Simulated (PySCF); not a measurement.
NMR parameters of SnEt(vinyl)3

SnEt(vinyl)3, C8H14Sn, point group C1.

Geometry:
```tsv
atom	x (Å)	y (Å)	z (Å)
Sn1	-0.088	0.021	0.079
C2	-0.056	0.061	2.242
C3	0.651	-1.147	2.844
H4	-1.099	0.127	2.591
H5	0.441	0.998	2.540
H6	0.666	-1.106	3.946
H7	0.158	-2.092	2.564
H8	1.699	-1.214	2.511
C9	1.923	0.012	-0.666
C10	2.498	1.075	-1.237
H11	2.507	-0.913	-0.579
H12	1.968	2.026	-1.363
H13	3.529	1.047	-1.611
C14	-1.101	1.721	-0.741
C15	-0.995	2.083	-2.023
H16	-1.745	2.319	-0.083
H17	-0.367	1.536	-2.737
H18	-1.529	2.952	-2.429
C19	-1.098	-1.744	-0.604
C20	-2.152	-1.696	-1.425
H21	-0.737	-2.727	-0.273
H22	-2.555	-0.746	-1.795
H23	-2.661	-2.603	-1.773
```

GIAO calculations in PySCF 2.14.0 with density-fitted response routines on the PBE0-D3(BJ)/def2-SVP structure: isolated species, scalar relativity only through the core potential, equivalent atoms averaged; basis pcSseg-1 (def2-TZVP on Sn).

Problem. Give the isotropic shieldings (ppm) with B3LYP, PBE0.

Solution. 
| atoms | environment | B3LYP | PBE0 |
| --- | --- | --- | --- |
| C9/C14/C19 | carbon bonded to C, Sn, H | 33.6 | 40.2 |
| C10/C15/C20 | carbon bonded to C, 2 H | 35.6 | 39.6 |
| C3 | carbon bonded to C, 3 H | 166.3 | 172.2 |
| C2 | carbon bonded to C, Sn, 2 H | 167.8 | 175.0 |
| H11/H16/H21 | hydrogen on a carbon bonded to C, Sn | 24.85 | 24.65 |
| H12/H13/H17/H18/H22/H23 | hydrogen on a carbon bonded to C | 25.13 | 24.89 |
| H6/H7/H8 | hydrogen on a carbon bonded to C | 30.03 | 29.94 |
| H4/H5 | hydrogen on a carbon bonded to C, Sn | 30.51 | 30.42 |
| HOMO–LUMO gap (eV) | – | 6.43 | 6.85 |

Problem. And the chemical shifts, against references computed in the same way?

Solution. 
| atoms | nucleus, reference | B3LYP | PBE0 |
| --- | --- | --- | --- |
| C9/C14/C19 | 13C, TMS | 145.6 | 144.2 |
| C10/C15/C20 | 13C, TMS | 143.6 | 144.8 |
| C3 | 13C, TMS | 12.9 | 12.2 |
| C2 | 13C, TMS | 11.4 | 9.4 |
| H11/H16/H21 | 1H, TMS | 6.53 | 6.62 |
| H12/H13/H17/H18/H22/H23 | 1H, TMS | 6.25 | 6.38 |
| H6/H7/H8 | 1H, TMS | 1.35 | 1.32 |
| H4/H5 | 1H, TMS | 0.87 | 0.84 |

Problem. Which part of the shielding of C9/C14/C19 depends on the functional?

Solution. Diamagnetic: B3LYP 261, PBE0 261 ppm; paramagnetic: B3LYP -227, PBE0 -220 ppm. The diamagnetic part, set mainly by inner electrons, hardly moves; the paramagnetic part goes with low-lying magnetically allowed excitations and carries the spread.

Sn is described by an effective core potential, so it has no shielding of its own here; spin–orbit effects on the atoms bonded to it, which can be large, are absent, and the values of these neighbours are rough.

Wall times with 23 atoms in the input: B3LYP/pcSseg-1 Sn:def2-TZVP NMR shielding, 62 s; PBE0/pcSseg-1 Sn:def2-TZVP NMR shielding, 83 s. They ran on one thread of Arm Neoverse V1. Each time covers all that its run computed. The hosts were shared, so the times are rough.
